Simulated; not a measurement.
The rhodium ion Rh4+, 41 electrons, occupied as [Kr] 4d4 5p1 (not the ground configuration). All-electron calculation, scalar-relativistic Kohn-Sham, revPBE, spin-polarised, spherical densities, point nucleus; open shells are filled with parallel spins first (spin-orbit coupling, left out, can overturn this in heavy ions). Program: a radial shooting solver on a logarithmic mesh with Libxc functionals.

Local quantities along the radius. ELF = 1/(1 + alpha^2) is the electron localisation function; alpha = (tau - tau_W)/tau_unif compares the Pauli kinetic energy density with that of the uniform gas (summed over spins); s = |grad rho|/(2 (3 pi^2)^(1/3) rho^(4/3)) is the reduced gradient; -r V(r) is the screened charge that the Kohn-Sham potential of spin up presents (atomic units). tau is taken from the large components.

r (bohr),ELF,alpha,s,-r V(r)
0.001475,1.000,0.02220,0.6275,44.73
0.001952,0.999,0.02266,0.5716,44.63
0.002603,0.999,0.02386,0.5320,44.48
0.003444,0.999,0.02599,0.5079,44.30
0.004557,0.999,0.02954,0.4961,44.06
0.006029,0.999,0.03538,0.4960,43.74
0.007978,0.998,0.04527,0.5079,43.33
0.01064,0.996,0.06364,0.5342,42.77
0.01408,0.990,0.09861,0.5757,42.08
0.01863,0.971,0.1736,0.6345,41.20
0.02465,0.891,0.3495,0.7027,40.10
0.03261,0.636,0.7559,0.7350,38.74
0.04349,0.346,1.375,0.6134,37.02
0.05755,0.356,1.346,0.3685,35.06
0.07614,0.610,0.7989,0.2875,32.80
0.1007,0.764,0.5558,0.3866,30.17
0.1344,0.643,0.7456,0.5360,27.12
0.1778,0.321,1.456,0.4824,23.87
0.2352,0.423,1.169,0.2211,20.56
0.3113,0.734,0.6014,0.2965,17.28
0.4118,0.739,0.5947,0.5563,14.20
0.5493,0.305,1.508,0.7780,11.42
0.7268,0.300,1.527,0.3336,9.287
0.9616,0.762,0.5593,0.3980,7.621
1.272,0.709,0.6399,0.7669,6.291
1.684,0.337,1.403,1.245,5.394
2.245,0.164,2.258,1.460,4.902
2.971,0.231,1.822,2.030,4.627
3.931,0.132,2.568,4.444,4.461
5.201,0.011,9.603,13.83,4.384
6.882,0.000,105.0,67.03,4.127

On this mesh the ELF has minima near r = 0.050, 0.20, 0.63, 2.2 bohr, which separate the shells, and maxima near 0.10 (0.76), 0.36 (0.78), 1.1 (0.78), 3.0 (0.23).

Run time: the calculation behind this took 0.23 s on one thread (processor not recorded).
